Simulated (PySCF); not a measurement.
## Dipole response of Pa²⁺ (protactinium, charge +2)

[Rn] 5f2 6d1, one real determinant. Computed with PySCF 2.14 in ANO-RCC-VTZP (9s8p6d4f2g1h, 120 functions), with the spin-free X2C one-electron Hamiltonian (Gaussian nucleus). Coupled (time-dependent) response in atomic units; α is the mean over directions. The basis has no added diffuse functions, which lowers α and C₆.

| method | mean α (bohr³) | α xx, yy, zz | C₆ (like pair) | S(−4) |
| --- | --- | --- | --- | --- |
| UHF | 31.79 | 24.72, 24.72, 45.94 | 212.9 | 4094 |

S(−4) is the Cauchy moment in α(ω) = α(0) + S(−4) ω² + …

Spin-orbit coupling is absent.

α(iu) at UHF:

| u (hartree) | α(iu) (bohr³) |
| --- | --- |
| 0 | 31.79 |
| 0.0500 | 27.03 |
| 0.100 | 22.67 |
| 0.200 | 17.01 |
| 0.300 | 13.83 |
| 0.500 | 10.34 |
| 0.750 | 7.750 |
| 1.00 | 6.012 |
| 1.50 | 3.897 |
| 2.00 | 2.742 |
| 3.00 | 1.601 |
| 5.00 | 0.7616 |

A single London oscillator, α(iu) = α/(1 + u²/ω²), gives C₆ = (3/4) ω α². Matching the computed C₆ needs ω = 4 × 212.9 / (3 × 31.79²) = 0.281 hartree.

For an ion, C₆ is the dispersion term alone; charge-induced terms of lower order in 1/R come first.

The components differ because the open shell of this determinant is not spherical; for a pure term their mean is the scalar polarisability.

⟨L²⟩ = 29.41 against 56 for a pure K term, so this real determinant mixes terms. Spin-orbit coupling, absent here, splits the open shell strongly.
